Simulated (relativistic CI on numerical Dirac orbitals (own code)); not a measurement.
# Forbidden lines of Rf⁴⁰⁺

Calculated at this level of theory: Dirac-Coulomb-Breit CI, KLI orbitals optimised for each configuration, a model potential for QED, unscaled Slater integrals (own radial code, finite nucleus).

CI space (outside the closed core [Kr] 4d10): 4f14 5s2 5p2, 4f14 5s 5p3, 4f14 5s2 5p 5d, 4f14 5p4, 4f14 5s2 5d2, 4f14 5s2 5p 5f, 4f14 5s 5p2 5d, 4f14 5s2 5p 5g, 4f14 5s 5p2 5f, 4f14 5s2 5f2, 4f14 5p2 5d2, 4f12 5s2 5p4, 4f14 5p3 5d, 4f14 5s2 5d 5f, 4f14 5s 5p2 5g, 4f13 5s2 5p3. Levels of other configurations are missing.

```tsv
λ vac (Å)	Lower	Upper	Type	A (s⁻¹)	gf	Branching (%)
22.438	4f14 5s2 5p2 3P_1 [2]	4f13 5s2 5p3 5F_1 [124]	E2	7.11e+07	1.61e-05	6.3
23.229	4f14 5s2 5p2 3P_1 [2]	4f13 5s2 5p3 1P_1 [110]	E2	1.03e+08	2.49e-05	4.6
23.351	4f14 5s2 5p2 1D_2 [3]	4f13 5s2 5p3 1F_3 [114]	E2	2.89e+08	1.65e-04	8.9
23.373	4f14 5s2 5p2 1D_2 [3]	4f13 5s2 5p3 1P_1 [110]	E2	7.01e+07	1.72e-05	3.1
23.393	4f14 5s2 5p2 3P_1 [2]	4f13 5s2 5p3 3F_2 [103]	E2	2.13e+08	8.74e-05	4.7
23.395	4f14 5s2 5p2 1D_2 [3]	4f13 5s2 5p3 3F_4 [108]	E2	2.75e+08	2.03e-04	8.0
23.400	4f14 5s2 5p2 3P_1 [2]	4f13 5s2 5p3 3F_3 [102]	E2	2.86e+08	1.64e-04	21.9
23.527	4f14 5s2 5p2 3P_0 [1]	4f13 5s2 5p3 3D_2 [37]	E2	3.69e+08	1.53e-04	21.6
23.596	4f14 5s2 5p2 1D_2 [3]	4f13 5s2 5p3 3F_4 [101]	E2	4.05e+07	3.04e-05	6.0
72.277	4f14 5s2 5p2 3P_1 [2]	4f14 5s2 5p2 1S_0 [9]	M1	3.98e+07	3.12e-05	29.8
73.693	4f14 5s2 5p2 1D_2 [3]	4f14 5s2 5p2 1S_0 [9]	E2	1.66e+07	1.35e-05	12.4
74.988	4f13 5s2 5p3 3G_5 [36]	4f13 5s2 5p3 3H_6 [109]	M1	6.04e+06	6.62e-05	36.9
74.988	4f13 5s2 5p3 3G_5 [36]	4f13 5s2 5p3 3H_6 [109]	E2	6.41e+06	7.02e-05	39.1
75.517	4f14 5s2 5p2 3P_1 [2]	4f14 5s2 5p2 3P_2 [8]	E2	4.42e+06	1.89e-05	3.6
75.517	4f14 5s2 5p2 3P_1 [2]	4f14 5s2 5p2 3P_2 [8]	M1	1.80e+07	7.69e-05	14.8
75.532	4f13 5s2 5p3 3G_4 [45]	4f13 5s2 5p3 3H_5 [127]	M1	5.66e+06	5.32e-05	12.6
75.532	4f13 5s2 5p3 3G_4 [45]	4f13 5s2 5p3 3H_5 [127]	E2	6.30e+06	5.93e-05	14.1
76.747	4f13 5s2 5p3 3F_4 [39]	4f13 5s2 5p3 3H_6 [109]	E2	3.92e+06	4.50e-05	23.9
76.768	4f14 5s2 5p2 3P_0 [1]	4f14 5s2 5p2 1D_2 [3]	E2	5.40e+06	2.39e-05	100.0
76.947	4f13 5s2 5p3 3F_3 [47]	4f13 5s2 5p3 3H_5 [127]	E2	3.30e+06	3.22e-05	7.4
77.064	4f14 5s2 5p2 1D_2 [3]	4f14 5s2 5p2 3P_2 [8]	E2	9.73e+06	4.33e-05	8.0
77.064	4f14 5s2 5p2 1D_2 [3]	4f14 5s2 5p2 3P_2 [8]	M1	1.77e+07	7.89e-05	14.6
77.144	4f13 5s2 5p3 3G_5 [36]	4f13 5s2 5p3 3F_4 [101]	M1	1.37e+07	1.10e-04	2.0
78.177	4f13 5s2 5p3 3F_3 [38]	4f13 5s2 5p3 3F_4 [101]	M1	1.56e+07	1.29e-04	2.3
78.367	4f14 5s2 5p2 3P_0 [1]	4f14 5s2 5p2 3P_1 [2]	M1	2.26e+07	6.24e-05	100.0
78.540	4f13 5s2 5p3 3F_2 [46]	4f13 5s2 5p3 5F_1 [124]	M1	2.45e+07	6.78e-05	2.2
80.215	4f14 5s2 5p 5d 3P°_2 [10]	4f14 5s2 5p 5d 3F°_4 [26]	E2	3.54e+06	3.08e-05	2.7
80.348	4f14 5s2 5p 5d 3F°_3 [11]	4f14 5s2 5p 5d 3F°_4 [26]	M1	1.74e+07	1.52e-04	13.4
```

Terms are leading LS components. Brackets give the number of a level in order of energy, since labels repeat. The list gives strong lines, with weight on those to low levels, among the lowest 200 of 634 levels, so that lines to higher ones, which can be the strongest, are missing. Levels whose partners in the same complex of configurations lie outside the list can be far off, and so can their lines. Rates are taken at the computed energies, electric ones in the length gauge.

At this charge energies of transitions that change n are usually good to better than 1 %, and those within a shell (Δn = 0) to a few per cent.

LS names give the leading component of a level, which can be under half, so a name can repeat, a term be missing and a line seem to break the LS rules.

Timing: the calculation behind this needed 1.5 s of wall time on one thread (processor not recorded).
